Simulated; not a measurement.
Reactions of `[CH3][Ti]([OH])([OH])[OH]`.

Gas-phase electronic energies from the program, PBE0-D4/def2-TZVP geometries. CBS: MP2 limit from def2 TZ/QZ plus the TZ coupled-cluster correction, frozen cores. This one scheme is used for every species. DFT in def2-TZVPP. Elements past krypton have def2 core potentials. For Re, Se, Ti outer-core shells are correlated without core-valence functions, which leaves a few kJ/mol of doubt a bond. Scalar relativity is left out up to krypton. Each species was taken in one conformer, which may not be the lowest.

| reaction | revPBE-D4 (kJ/mol) | RPA@PBE/def2-TZVPP (kJ/mol) | CCSD(T)/CBS(def2) (kJ/mol) |
| --- | --- | --- | --- |
| `[CH3][Ti]([OH])([OH])[OH]` + `[O]=[Re](=[O])(=[O])[F]` → `[CH3][Ti]([OH])([OH])[F]` + `[O]=[Re](=[O])(=[O])[OH]` | -43 | -41 | -41 |
| `[CH3][Ti]([OH])([OH])[OH]` + `C#C` → `C#[C][Ti]([OH])([OH])[OH]` + CH₄ | -72 | -71 | -60 |
| `[CH3][Ti]([OH])([OH])[OH]` + H₂Se → `[OH][Ti]([OH])([OH])[SeH]` + CH₄ | -145 | -135 | -134 |
| `[CH3][Ti]([OH])([OH])[OH]` + `C=COC(C)C` → `CC(C)[O][Ti]([OH])([OH])[OH]` + `C=CC` | -173 | -176 | -174 |
| `[CH3][Ti]([OH])([OH])[OH]` + `CC1=CC(C)=[O+][B-](Cl)(Cl)O1` → `CC1=CC(C)=[O+][Ti-]([OH])([OH])([OH])[O]1` + `CB(Cl)Cl` | -44 | -48 | -38 |
| `[CH3][Ti]([OH])([OH])[OH]` + `CC1=CC(C(F)(F)F)=[O+][Ti-]([Cl])([Cl])([Cl])[O]1` → `CC1=CC(C(F)(F)F)=[O+][Ti-]([OH])([OH])([OH])[O]1` + `[CH3][Ti]([Cl])([Cl])[Cl]` | -15 | -25 | -21 |

Largest T1 diagnostic: 0.024, for `[O]=[Re](=[O])(=[O])[OH]`.

Wall-clock times of runs on species here (3 to 21 atoms): revPBE-D4/def2-TZVPP single point (18 runs), 0.25 to 12 s each on 2 to 11 threads, plus one NVIDIA H100 GPU for 6 of the runs; PBE0-D4/def2-TZVP vibrational analysis (13 runs), 1.7 s to 2.8 min each on 2 to 8 threads, plus one NVIDIA H100 GPU for one of the runs. They ran on various AMD EPYC and Arm Neoverse processors (where recorded). Some hosts and some GPUs were shared, and the program was a development build.
